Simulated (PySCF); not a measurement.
## How the method moves the HOMO and LUMO of `Fc1ccccc1Cl`

Compound: C6H4ClF.
Bonds: F1–C2, C2–C3 (aromatic), C3–C4 (aromatic), C4–C5 (aromatic), C5–C6 (aromatic), C6–C7 (aromatic), C7–Cl8, C2–C7 (aromatic). Hydrogens: H9 on C3; H10 on C4; H11 on C5; H12 on C6.

Basis pcSseg-1 throughout (PySCF), one geometry. Isolated species at its PBE0-D3(BJ)/def2-SVP geometry, gas phase.

Q: How do the orbital energies, the gap and the dipole change with the method?

A: 
```csv
method,kind,HOMO (eV),LUMO (eV),gap (eV),μ (D),SCF cycles
BLYP,GGA,-6.00,-1.51,4.49,2.21,15
B97-D,GGA,-6.15,-1.59,4.55,2.30,16
LDA,LDA,-6.40,-1.93,4.47,2.29,15
B3LYP,global hybrid,-7.06,-1.01,6.05,2.46,14
PBE0,global hybrid,-7.30,-0.85,6.45,2.50,14
mPW1PW91,global hybrid,-7.33,-0.87,6.46,2.53,14
CAM-B3LYP,range-separated hybrid,-8.50,0.26,8.75,2.57,13
wB97X-D,range-separated hybrid,-9.08,0.86,9.94,2.62,14
```

The HOMO spans 3.08 eV, from BLYP down to wB97X-D, and the gap runs from 4.47 eV (LDA) to 9.94 eV (wB97X-D). Over the methods BLYP (0 %), B97-D (0 %), LDA (0 %), B3LYP (20 %), PBE0 (25 %), mPW1PW91 (25 %), a straight line through the gap against the share of exact exchange rises by 0.78 eV for each 10 % (correlation coefficient 1.000). The dipole ranges from 2.21 D (BLYP) to 2.62 D (wB97X-D). This basis has no diffuse functions.

The vertical ΔSCF ionisation energy at CAM-B3LYP/def2-SVPD is 9.28 eV; −ε(HOMO) comes closest to it with wB97X-D (9.08 eV).

Cost: 9 timed runs behind this (inputs of 12 atoms) needed 15 s to 1.9 min of wall time each (median 21 s), on one thread (processor not recorded). Among them: B3LYP/pcSseg-1 NMR shielding, 15 s; PBE0/pcSseg-1 NMR shielding, 16 s; LDA/pcSseg-1 NMR shielding, 20 s; CAM-B3LYP/pcSseg-1 NMR shielding, 22 s; B97-D/pcSseg-1 NMR shielding, 26 s; TDDFT CAM-B3LYP/def2-SVPD, 1.9 min. The times give a sense of scale, and aren't a controlled comparison.
